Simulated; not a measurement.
Species: Rn47+. Configuration: [Kr] 4d3.

All-electron calculation, scalar-relativistic Kohn-Sham, r2SCAN, spin-polarised, spherical densities, finite nucleus; open shells are filled with parallel spins first (spin-orbit coupling, left out, can overturn this in heavy ions); meta-GGA in the generalised Kohn-Sham scheme; Fermi nuclear charge, rms radius 5.6915 fm. Program: a radial shooting solver on a logarithmic mesh with Libxc functionals.

Energy parts (hartree):
| part | energy |
|---|---|
| total | -22019.2910 |
| kinetic | 25452.5636 |
| electron-nucleus | -51682.8805 |
| Hartree | 4536.2345 |
| exchange-correlation | -325.2087 |

Orbitals (lengths in bohr, moments of r in powers of bohr; r(90%) holds 90 % of the orbital's charge):
1s up: occ. 1; eigenvalue (hartree) -3712.049; <r^4> 2.787e-07; r(90%) 0.0277
1s down: occ. 1; eigenvalue (hartree) -3712.049; <r^4> 2.787e-07; r(90%) 0.0277
2s up: occ. 1; eigenvalue (hartree) -747.5571; <r^4> 0.00003924; r(90%) 0.0985
2s down: occ. 1; eigenvalue (hartree) -747.3240; <r^4> 0.00003923; r(90%) 0.0985
2p up: occ. 3; eigenvalue (hartree) -647.0915; <r^4> 0.00003365; r(90%) 0.0947
2p down: occ. 3; eigenvalue (hartree) -646.9008; <r^4> 0.00003364; r(90%) 0.0947
3s up: occ. 1; eigenvalue (hartree) -246.0049; <r^4> 0.001325; r(90%) 0.236
3s down: occ. 1; eigenvalue (hartree) -245.9452; <r^4> 0.001322; r(90%) 0.236
3p up: occ. 3; eigenvalue (hartree) -217.3227; <r^4> 0.001487; r(90%) 0.244
3p down: occ. 3; eigenvalue (hartree) -217.2426; <r^4> 0.001482; r(90%) 0.244
3d up: occ. 5; eigenvalue (hartree) -190.5115; <r^4> 0.001113; r(90%) 0.228
3d down: occ. 5; eigenvalue (hartree) -190.3425; <r^4> 0.001111; r(90%) 0.228
4s up: occ. 1; eigenvalue (hartree) -112.7375; <r^4> 0.01994; r(90%) 0.462
4s down: occ. 1; eigenvalue (hartree) -112.1944; <r^4> 0.02001; r(90%) 0.462
4p up: occ. 3; eigenvalue (hartree) -102.1826; <r^4> 0.02387; r(90%) 0.484
4p down: occ. 3; eigenvalue (hartree) -101.6487; <r^4> 0.02398; r(90%) 0.485
4d up: occ. 3; eigenvalue (hartree) -91.46714; <r^4> 0.02462; r(90%) 0.490
4d down: occ. 0; eigenvalue (hartree) -90.92668; <r^4> 0.02471; r(90%) 0.491

The highest occupied level is 4d up at -2488.9 eV. The electron density at the nucleus is 4.095e+06 e/bohr^3 (large components only). For comparison, the ionisation energy in NIST's Atomic Spectra Database is 2535 eV (theoretical). In exact Kohn-Sham theory the highest level is minus the ionisation energy, but local and semilocal functionals leave it too shallow, through self-interaction and a potential that decays too fast; potentials with the right tail come closer.

Run time: the run behind this took 0.14 s of wall time on one thread (processor not recorded).
